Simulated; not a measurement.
Consider the cleavage of the Ge–Si bond: `[SiH3][GeH]1[CH2][O]1` + H–F → `[F][GeH]1[CH2][O]1` + SiH₄.

Calculated with an electronic-structure code (gas phase, PBE0-D4/def2-TZVP geometries, no zero-point term in ΔE). CBS: MP2 limit from def2 TZ/QZ plus the TZ coupled-cluster correction, frozen cores. This one scheme is used for every species. Functionals use def2-TZVPP. B3LYP here is the variant with VWN-RPA as its local correlation; programs differ in this. For Ge outer-core shells are correlated without core-valence functions, which leaves a few kJ/mol of doubt a bond. Scalar relativity is left out up to krypton.

Problem. Is it downhill or uphill in electronic energy at CCSD(T)/CBS, and by how much? (Best estimate.)

Solution. The program gave: Downhill: ΔE = -19.6 kJ/mol.

Problem. What do these levels give: PBE-D4, r2SCAN-D4, PBE0-D4, B3LYP-D4, ωB97X-V, ωB97M-V, B2PLYP, r2SCAN, CCSD/def2-TZVPP, MP2/def2-QZVPP, SCS-MP2/def2-QZVPP, MP2/CBS(def2)? (Best estimate.)

Solution. The calculation gave: PBE-D4 -14.6, r2SCAN-D4 -27.9, PBE0-D4 -15.2, B3LYP-D4 -28.7, ωB97X-V -36.5, ωB97M-V -32.8, B2PLYP -34.8, r2SCAN -29.2, CCSD/def2-TZVPP -30.5, MP2/def2-QZVPP -22.0, SCS-MP2/def2-QZVPP -33.2, MP2/CBS(def2) -18.0 kJ/mol.

Largest T1 diagnostic among the species: 0.015.

In def2-TZVPP, CCSD(T) changes the Hartree–Fock value by +31.5 kJ/mol (the triples alone add +3.6 kJ/mol) and MP2 changes it by +33.1 kJ/mol. The D4 term adds +7.3 kJ/mol with B3LYP and +4.2 kJ/mol with PBE0; it sums over pairs of atoms, weighted by their polarisabilities, and B3LYP, whose exchange is more repulsive, gets the larger term.

Wall-clock times of runs on species here (2 to 10 atoms): PBE-D4/def2-TZVPP single point (4 runs), 0.2 to 2.5 s each on 2 to 4 threads; r2SCAN-D4/def2-TZVPP single point (4 runs), 0.5 to 4.9 s each on 2 to 4 threads; CCSD(T)/def2-QZVPP single point (2 runs), 0.75 to 12 s each on 2 threads; CCSD(T)/def2-TZVPP single point (4 runs), 0.25 s to 1.8 min each on 2 to 4 threads. They ran on Arm Neoverse V1 or Arm Neoverse V2 (where recorded). Some hosts were shared, so the times are rough. The program was a development build.
